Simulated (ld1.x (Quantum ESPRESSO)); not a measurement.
# Building the TM potential for Pu (LDA (PZ), scalar-relativistic).

Pu, norm-conserving Troullier–Martins (Kleinman–Bylander form), made with ld1.x (Quantum ESPRESSO) 7.5 (LDA (PZ), scalar-relativistic). Core [Xe] 4f14 5d10, reference 5f6 6s2 6p6 6d0 7s1 7p1. Waves: 6s (bound): rc 2.25 bohr; 6p (bound): rc 2.85 bohr; 5f (bound): rc 1.20 bohr; 6d (bound, empty): rc 3.70 bohr. Local part: the d channel. Core correction: Bessel-smoothed model core inside 0.85 bohr.

Occupied shells without a wave of their own: 7p, 7s. They enter only through the test configuration that unscreens the potential, and ld1.x also counts them in the model core charge.

All-electron outer shells of the reference configuration (LDA (PZ), scalar-relativistic, ld1.x):

```json
{"shell": "5p", "level (eV)": "-224.48", "outermost node (bohr)": "0.39", "outermost maximum (bohr)": "0.67"}
{"shell": "5d", "level (eV)": "-107.51", "outermost node (bohr)": "0.41", "outermost maximum (bohr)": "0.76"}
{"shell": "6s", "level (eV)": "-50.81", "outermost node (bohr)": "0.75", "outermost maximum (bohr)": "1.29"}
{"shell": "6p", "level (eV)": "-24.09", "outermost node (bohr)": "0.85", "outermost maximum (bohr)": "1.56"}
{"shell": "7s", "level (eV)": "-5.02", "outermost node (bohr)": "1.69", "outermost maximum (bohr)": "3.38"}
{"shell": "5f", "level (eV)": "-3.64", "outermost node (bohr)": "0.42", "outermost maximum (bohr)": "0.99"}
{"shell": "6d", "level (eV)": "-2.65", "outermost node (bohr)": "1.03", "outermost maximum (bohr)": "2.42"}
{"shell": "7p", "level (eV)": "-1.75", "outermost node (bohr)": "2.17", "outermost maximum (bohr)": "4.99"}
```

**Question.** Does this generation succeed?

**Answer.** No. ld1.x (Quantum ESPRESSO) 7.5 stopped with "run_pseudo: Errors in PS-KS equation": the pseudo-atom solver did not find the valence states with the expected number of nodes, which is the usual sign of a ghost state. Before that it printed "Warning: n=4, l=3 expected 0 nodes, found 1".

Time and hardware: the run behind this lasted 1 s of wall time on one thread (processor not recorded).
